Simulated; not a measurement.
The iridium ion Ir3+, 74 electrons, occupied as [Xe] 4f14 5d5 5f1 (not the ground configuration).

Calculated with a radial shooting solver on a logarithmic mesh with Libxc functionals: Dirac Kohn-Sham, LDA (Slater exchange, Perdew-Wang correlation), spin-unpolarised, spherical densities, finite nucleus; open shells fill j = l - 1/2 first; Fermi nuclear charge, rms radius 5.4032 fm.

Energy parts (Ry):
| part | energy |
|---|---|
| total | -35682.7230 |
| kinetic | 40629.2815 |
| electron-nucleus | -89344.5809 |
| Hartree | 13707.2703 |
| exchange-correlation | -674.6939 |

Orbitals (lengths in bohr, moments of r in powers of bohr):
| orbital | occ. | eigenvalue (Ry) | <r^2> | small-component weight |
|---|---|---|---|---|
| 1s1/2 | 2 | -5582.965 | 0.0004202 | 8.49e-02 |
| 2s1/2 | 2 | -978.4634 | 0.006369 | 1.94e-02 |
| 2p1/2 | 2 | -938.0014 | 0.004520 | 1.95e-02 |
| 2p3/2 | 4 | -818.5131 | 0.005712 | 1.74e-02 |
| 3s1/2 | 2 | -230.9943 | 0.04146 | 6.43e-03 |
| 3p1/2 | 2 | -212.7562 | 0.03787 | 6.38e-03 |
| 3p3/2 | 4 | -186.5992 | 0.04436 | 5.79e-03 |
| 3d3/2 | 4 | -155.9221 | 0.03415 | 5.68e-03 |
| 3d5/2 | 6 | -150.2639 | 0.03592 | 5.52e-03 |
| 4s1/2 | 2 | -51.46522 | 0.2027 | 2.16e-03 |
| 4p1/2 | 2 | -43.75940 | 0.2075 | 2.07e-03 |
| 4p3/2 | 4 | -37.55429 | 0.2415 | 1.84e-03 |
| 4d3/2 | 4 | -24.86867 | 0.2581 | 1.64e-03 |
| 4d5/2 | 6 | -23.71643 | 0.2704 | 1.58e-03 |
| 5s1/2 | 2 | -10.01020 | 1.061 | 5.29e-04 |
| 4f5/2 | 6 | -7.55835 | 0.3441 | 1.20e-03 |
| 5p1/2 | 2 | -7.55713 | 1.250 | 4.51e-04 |
| 4f7/2 | 8 | -7.32832 | 0.3541 | 1.17e-03 |
| 5p3/2 | 4 | -6.52097 | 1.479 | 3.87e-04 |
| 5d3/2 | 4 | -3.19262 | 2.512 | 2.31e-04 |
| 5d5/2 | 1 | -3.07751 | 2.653 | 2.19e-04 |
| 5f5/2 | 1 | -0.91676 | 15.62 | 3.22e-05 |
| 5f7/2 | 0 | -0.91439 | 15.76 | 3.20e-05 |

The highest occupied level is 5f5/2 at -12.473 eV. The density falls to 0.001 e/bohr^3 at r = 4.28 bohr.

Time and hardware: the run behind this took 0.19 s of wall time on one thread (processor not recorded).
